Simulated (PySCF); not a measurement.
Vertical excitations of a molecule C2H4BNO2 from PySCF 2.14.0 with TDDFT-PBE/def2-SVPD, as energy in eV (oscillator strength): 5.71 (0.001), 6.34 (0.008), 6.73 (0.000), 6.76 (0.133), 7.01 (0.002), 7.38 (0.039), 7.58 (0.017), 7.68 (0.001), 7.95 (0.109), 8.04 (0.000). Lowest triplet (TDA): 5.51 eV. Geometry optimised at PBE0-D3(BJ)/def2-SVP. Other conformers were not sampled.

Which molecule gave these data?
A. C=C1OB(N)O1
B. CB(O)N=C=O
C. NB1OC=CO1
D. COB1N=CO1

B, CB(O)N=C=O
